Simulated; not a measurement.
Reactions of `[OH][AlH][NH][SiH3]`.

Isolated molecules relaxed with PBE0-D4/def2-TZVP; ΔE leaves out vibrations. CCSD(T)/CBS adds triple-zeta CCSD(T) − MP2 to the extrapolated MP2 energy (def2 sets, frozen cores). This one scheme is used for every species. Functionals use def2-TZVPP. B3LYP here is the variant with VWN-RPA as its local correlation; programs differ in this. For Ge, Se outer-core shells are correlated without core-valence functions, which leaves a few kJ/mol of doubt a bond. Scalar relativity is left out up to krypton. Each species was taken in one conformer, which may not be the lowest.

| reaction | B3LYP-D4 (kJ/mol) | PBE0-D4 (kJ/mol) | CCSD(T)/CBS(def2) (kJ/mol) |
| --- | --- | --- | --- |
| `[OH][AlH][NH][SiH3]` + `S[CH2][GeH3]` → `[SiH3]S[CH2][GeH3]` + `[NH2][AlH][OH]` | -3 | -9 | -4 |
| `[OH][AlH][NH][SiH3]` + `ClC[SiH2][SeH]` → `[SiH3][NH][AlH][SeH]` + `O[SiH2]CCl` | -16 | -17 | -18 |
| `[OH][AlH][NH][SiH3]` + `[OH][GeH2][SH]` → `[SiH3][O][GeH2][SH]` + `[NH2][AlH][OH]` | -49 | -43 | -48 |
| `[OH][AlH][NH][SiH3]` + `CC[Si]Cl` → `[SiH3][NH][AlH][Cl]` + `CC[Si]O` | -28 | -30 | -30 |
| `[OH][AlH][NH][SiH3]` + `N=CBO` → `N=[CH][AlH][OH]` + `OBN[SiH3]` | 9 | 9 | 14 |
| `[OH][AlH][NH][SiH3]` + `OC1=CC1` → `[SiH3]OC1=CC1` + `[NH2][AlH][OH]` | -32 | -24 | -30 |
| `[OH][AlH][NH][SiH3]` + `CC1(F)C=N1` → `[F][AlH][NH][SiH3]` + `CC1(O)C=N1` | -45 | -46 | -52 |
| `[OH][AlH][NH][SiH3]` + `BC[SiH2]S` → `BC[SiH2]S[SiH3]` + `[NH2][AlH][OH]` | -9 | -18 | -11 |
| `[OH][AlH][NH][SiH3]` + `CC(F)(F)Cl` → `FC(F)([SiH3])Cl` + `C[NH][AlH][OH]` | 144 | 147 | 154 |
| `[OH][AlH][NH][SiH3]` + `Cl[SiH2][GeH]1[CH2][O]1` → `[SiH3][NH][AlH][SiH2]Cl` + `[OH][GeH]1[CH2][O]1` | 133 | 125 | 133 |

Largest T1 diagnostic: 0.014, for `N=CBO`.

Wall-clock times of runs on species here (7 to 14 atoms): PBE0-D4/def2-TZVPP single point (28 runs), 1.7 to 7 s each; B3LYP-D4/def2-TZVPP single point (28 runs), 2.3 to 10 s each; PBE0-D4/def2-TZVP relaxation (28 runs), 11 s to 1.8 min each; CCSD(T)/def2-TZVPP single point (28 runs), 16 s to 17 min each; PBE0-D4/def2-TZVP vibrational analysis (21 runs), 62 s to 4 min each. They ran on 2 to 4 threads of various Arm Neoverse and Intel Xeon processors (where recorded). Some hosts were shared with other jobs. The program was a development build.
